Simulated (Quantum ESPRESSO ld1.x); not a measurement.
Values are calculated unless marked as measured or tabulated.
The fermium ion Fm21+, configuration [Xe] 4f14 5d10 6s1. Code: ld1.x of Quantum ESPRESSO 7.5. Model: Dirac Kohn-Sham, PBEsol, spin-unpolarised, spherical densities, point nucleus.

Normalised radial functions P(r) = r R(r) (large component), r in bohr:

```
   r/bohr * 4f5/2, o 4f7/2, + 5s1/2 (the largest magnitude, 1.92, reaches the edge; | marks zero, & curves that meet)
 0.001514                             &   +
 0.001748                             &   +
 0.002003                             &   +
 0.002295                             &   +
  0.00265                             &   +
 0.003036                             &    +
 0.003478                             &    +
 0.004017                             &    +
 0.004602                             &    +
 0.005273                             &    +
 0.006041                             &   +
 0.006977                             &   +
 0.007993                             &  +
 0.009158                             &  +
  0.01058                             & +
  0.01212                             &+
  0.01388                            +&
  0.01603                           + &
  0.01837                          +  &
  0.02104                        +    &
  0.02411                       +     &
  0.02784                      +      &
   0.0319                      +      o*
  0.03655                      +      |&
  0.04221                        +    |&
  0.04836                          +  | &
   0.0554                             + o*
  0.06398                             |  o&
   0.0733                             |    & +
  0.08398                             |      & +
  0.09621                             |        &+
   0.1111                             |        +  &
   0.1273                             |    +         o*
   0.1459                            +|                 o*
   0.1684                      +      |                     &
    0.193                 +           |                       o*
   0.2211               +             |                         o*
   0.2553                 +           |                          &
   0.2925                       +     |                         &
   0.3352                             | +                    *o
    0.384                             |          +        &
   0.4435                             |               &  +
   0.5081                             |          *o          +
   0.5821                             |       &              +
   0.6722                             |    &             +
   0.7701                             | *o          +
   0.8823                             |&       +
    1.019                             *o  +
    1.167                             & +
    1.338                             &+
    1.532                             &
     1.77                             &
    2.028                             &
    2.323                             &
    2.683                             &
    3.074                             &
```

4f5/2: eigenvalue -1054.2 eV, 0 radial nodes, <r> = 0.300 bohr, 90 % of the charge inside 0.460 bohr. 4f7/2: eigenvalue -1035.4 eV, 0 radial nodes, <r> = 0.305 bohr, 90 % of the charge inside 0.467 bohr. 5s1/2: eigenvalue -897.72 eV, 4 radial nodes at r = 0.0131, 0.0554, 0.144, 0.324 bohr, <r> = 0.556 bohr, 90 % of the charge inside 0.780 bohr.

Run time: the calculation behind this took 0.98 s of wall time on one thread (processor not recorded).
